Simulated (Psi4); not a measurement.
C4H12N2Sb (SMILES C[N](C)[Sb][N](C)C), doublet, geometry from GFN2-xTB (the spin is typed, not shown lowest) (all electrons, no relativity); Psi4 1.11 with B3LYP5/STO-3G.

Psi4 was given this input:
```
memory 2 GB

molecule {
0 2
Sb    0.23764680   -0.09261147    0.77843802
N    -0.52305611    1.56822298   -0.16899013
C    -0.73621053    1.60312201   -1.58608888
C    -0.18680246    2.84829050    0.38618458
H    -1.57698239    2.26545250   -1.81429636
H     0.14248226    1.97216852   -2.13270682
H    -0.97408735    0.59766838   -1.92268459
H     0.72834947    3.26937282   -0.05140883
H    -1.00165608    3.55544295    0.20457249
H    -0.04366713    2.75342243    1.46142684
N    -0.20021421   -1.32754175   -0.84810534
C    -0.78307819   -2.59928286   -0.49728625
C     0.87981648   -1.50517900   -1.79027345
H    -1.21864367   -3.05064239   -1.39312358
H    -0.05339321   -3.31042188   -0.08556942
H    -1.57529242   -2.44540605    0.23285111
H     1.65872818   -2.18868820   -1.42397002
H     0.48088329   -1.92113436   -2.72027085
H     1.33383221   -0.54052244   -2.01070625
}

set {
  basis sto-3g
  reference uks
  scf_type pk
  puream true
  d_convergence 1e-8
  dft_radial_points 99
  dft_spherical_points 590
}

energy('b3lyp5')
print_variables()
```

**Question.** Predict the main parts of the log of this Psi4 run.

**Answer.** 
```
   => Loading Basis Set <=

    Name: STO-3G
    Role: ORBITAL
    Keyword: BASIS

         ---------------------------------------------------------
                                   SCF
               by Justin Turney, Rob Parrish, Andy Simmonett
                          and Daniel G. A. Smith
                              UKS Reference
         ---------------------------------------------------------

  ==> Geometry <==

    Molecular point group: c1
    Full point group: C1

    Geometry (in Angstrom), charge = 0, multiplicity = 2:

       Center              X                  Y                   Z               Mass
    ------------   -----------------  -----------------  -----------------  -----------------
         SB           0.206196544862    -0.079696893718     0.652713074670   120.903812000000
         N           -0.554506365138     1.581137556282    -0.294715075330    14.003074004430
         C           -0.767660785138     1.616036586282    -1.711813825330    12.000000000000
         C           -0.218252715138     2.861205076282     0.260459634670    12.000000000000
         H           -1.608432645138     2.278367076282    -1.940021305330     1.007825032230
         H            0.111032004862     1.985083096282    -2.258431765330     1.007825032230
         H           -1.005537605138     0.610582956282    -2.048409535330     1.007825032230
         H            0.696899214862     3.282287396282    -0.177133775330     1.007825032230
         H           -1.033106335138     3.568357526282     0.078847544670     1.007825032230
         H           -0.075117385138     2.766337006282     1.335701894670     1.007825032230
         N           -0.231664465138    -1.314627173718    -0.973830285330    14.003074004430
         C           -0.814528445138    -2.586368283718    -0.623011195330    12.000000000000
         C            0.848366224862    -1.492264423718    -1.915998395330    12.000000000000
         H           -1.250093925138    -3.037727813718    -1.518848525330     1.007825032230
         H           -0.084843465138    -3.297507303718    -0.211294365330     1.007825032230
         H           -1.606742675138    -2.432491473718     0.107126164670     1.007825032230
         H            1.627277924862    -2.175773623718    -1.549694965330     1.007825032230
         H            0.449433034862    -1.908219783718    -2.845995795330     1.007825032230
         H            1.302381954862    -0.527607863718    -2.136431195330     1.007825032230

  Running in c1 symmetry.

  Rotational constants: A =      0.07618  B =      0.03973  C =      0.02996 [cm^-1]
  Rotational constants: A =   2283.89981  B =   1191.19936  C =    898.05810 [MHz]
  Nuclear repulsion =  726.122164575998909

  Charge       = 0
  Multiplicity = 2
  Electrons    = 101
  Nalpha       = 51
  Nbeta        = 50

  ==> Algorithm <==

  SCF Algorithm Type is PK.
  DIIS enabled.
  MOM disabled.
  Fractional occupation disabled.
  Guess Type is SAD.
  Energy threshold   = 1.00e-06
  Density threshold  = 1.00e-08
  Integral threshold = 1.00e-12

  ==> Primary Basis <==

  Basis Set: STO-3G
    Blend: STO-3G
    Number of shells: 41
    Number of basis functions: 69
    Number of Cartesian functions: 71
    Spherical Harmonics?: true
    Max angular momentum: 2

  ==> DFT Potential <==

   => LibXC <=

    Version 7.1.2
    S. Lehtola, C. Steigemann, M. J. T. Oliveira, and M. A. L. Marques,  SoftwareX 7, 1–5 (2018) (10.1016/j.softx.2017.11.002)

   => Composite Functional: B3LYP5 <=

    B3LYP5 Hyb-GGA Exchange-Correlation Functional

    P. J. Stephens, F. J. Devlin, C. F. Chabalowski, and M. J. Frisch,  J. Phys. Chem. 98, 11623 (1994) (10.1021/j100096a001)

    Deriv               =              1
    GGA                 =           TRUE
    Meta                =          FALSE

    Exchange Hybrid     =           TRUE
    MP2 Hybrid          =          FALSE

   => Exchange Functionals <=

    0.0800   Slater exchange
    0.7200         Becke 88

   => Exact (HF) Exchange <=

    0.2000               HF

   => Correlation Functionals <=

    0.1900   Vosko, Wilk & Nusair (VWN5)
    0.8100   Lee, Yang & Parr

   => LibXC Density Thresholds  <==

    XC_HYB_GGA_XC_B3LYP5:  1.00E-15

   => Molecular Quadrature <=

    Radial Scheme          =       TREUTLER
    Pruning Scheme         =           NONE
    Nuclear Scheme         =       TREUTLER

    Blocking Scheme        =         OCTREE
    BS radius alpha        =              1
    Pruning alpha          =              1
    Radial Points          =             99
    Spherical Points       =            590
    Total Points           =        1020832
    Total Blocks           =           6976
    Max Points             =            256
    Max Functions          =             63
    Weights Tolerance      =       1.00E-15

  ==> Integral Setup <==

  Using in-core PK algorithm.
   Calculation information:
      Number of atoms:                  19
      Number of AO shells:              41
      Number of primitives:            123
      Number of atomic orbitals:        71
      Number of basis functions:        69

      Integral cutoff                 1.00e-12
      Number of threads:                 1

  Performing in-core PK
  Using 5834640 doubles for integral storage.
  We computed 306437 shell quartets total.
  Whereas there are 371091 unique shell quartets.

  ==> DiskJK: Disk-Based J/K Matrices <==

    J tasked:                  Yes
    K tasked:                  Yes
    wK tasked:                  No
    Schwarz Cutoff:          1E-12

  Minimum eigenvalue in the overlap matrix is 2.1680444854E-01.
  Reciprocal condition number of the overlap matrix is 8.7442925007E-02.
    Using symmetric orthogonalization.

  ==> Pre-Iterations <==

  SCF Guess: Superposition of Atomic Densities via on-the-fly atomic UHF (no occupation information).

   -------------------------
    Irrep   Nso     Nmo
   -------------------------
     A         69      69
   -------------------------
    Total      69      69
   -------------------------

  ==> Iterations <==

                        Total Energy        Delta E     RMS |[F,P]|

   @UKS iter SAD: -6513.63196131344921   -6.51363e+03   0.00000e+00
   @UKS iter   1: -6518.55997079682402   -4.92801e+00   7.18962e-03 DIIS/ADIIS
   @UKS iter   2: -6518.51450918840783    4.54616e-02   8.68968e-03 DIIS/ADIIS
   @UKS iter   3: -6518.83057721845762   -3.16068e-01   1.14548e-03 DIIS/ADIIS
   @UKS iter   4: -6518.83490535391866   -4.32814e-03   5.00509e-04 DIIS/ADIIS
   @UKS iter   5: -6518.83554435901169   -6.39005e-04   1.78377e-04 DIIS/ADIIS
   @UKS iter   6: -6518.83563946916547   -9.51102e-05   8.15873e-05 DIIS
   @UKS iter   7: -6518.83565994380569   -2.04746e-05   2.35240e-05 DIIS
   @UKS iter   8: -6518.83566222322224   -2.27942e-06   6.01354e-06 DIIS
   @UKS iter   9: -6518.83566239847733   -1.75255e-07   9.49790e-07 DIIS
   @UKS iter  10: -6518.83566240411528   -5.63796e-09   6.10836e-07 DIIS
   @UKS iter  11: -6518.83566240625350   -2.13822e-09   1.34288e-07 DIIS
   @UKS iter  12: -6518.83566240639084   -1.37334e-10   2.26705e-08 DIIS
   @UKS iter  13: -6518.83566240640448   -1.36424e-11   8.74941e-09 DIIS
  Energy and wave function converged.

  ==> Post-Iterations <==

   Electrons on quadrature grid:
      Nalpha   =   50.9999884728 ; deviation = -1.153e-05
      Nbeta    =   49.9999892101 ; deviation = -1.079e-05
      Ntotal   =  100.9999776829 ; deviation = -2.232e-05

   @Spin Contamination Metric:   1.256620914E-03
   @S^2 Expected:                7.500000000E-01
   @S^2 Observed:                7.512566209E-01
   @S   Expected:                5.000000000E-01
   @S   Observed:                5.000000000E-01

    Orbital Energies [Eh]
    ---------------------

    Alpha Occupied:

[...]
    Alpha Virtual:

[...]
    Beta Occupied:

[...]
    Beta Virtual:

[...]
      69A      0.548320

    Final Occupation by Irrep:
              A
    DOCC [    50 ]
    SOCC [     1 ]
    NA   [    51 ]
    NB   [    50 ]

  @UKS Final Energy: -6518.83566240640448

   => Energetics <=

    Nuclear Repulsion Energy =            726.1221645759989087
    One-Electron Energy =              -10441.6135297940090823
    Two-Electron Energy =                3362.2951465936230306
    DFT Exchange-Correlation Energy =    -165.6394437820177927
    Empirical Dispersion Energy =           0.0000000000000000
    VV10 Nonlocal Energy =                  0.0000000000000000
    Total Energy =                      -6518.8356624064044809

  UHF NO Occupations:
  HONO-2 :   49  A 1.9998258
  HONO-1 :   50  A 1.9996947
  HONO-0 :   51  A 1.0000000
  LUNO+0 :   52  A 0.0003053
  LUNO+1 :   53  A 0.0001742
  LUNO+2 :   54  A 0.0000792
  LUNO+3 :   55  A 0.0000329

Computation Completed

Properties will be evaluated at   0.000000,   0.000000,   0.000000 [a0]

Properties computed using the SCF density matrix

 Multipole Moments:

 ------------------------------------------------------------------------------------
     Multipole            Electronic (a.u.)      Nuclear  (a.u.)        Total (a.u.)
 ------------------------------------------------------------------------------------

 L = 1.  Multiply by 2.5417464519 to convert [e a0] to [Debye]
 Dipole X            :          6.2195746           -6.0026702            0.2169045
 Dipole Y            :         -2.3096771            2.4649059            0.1552287
 Dipole Z            :         23.7603689          -23.9961562           -0.2357874
 Magnitude           :                                                    0.3560045

 ------------------------------------------------------------------------------------

  Variable Map:
  ----------------------------------------------------------------------------
[...]
  Array Variable Map:
  ----------------------------------------------------------------------------
[...]
[...]
```
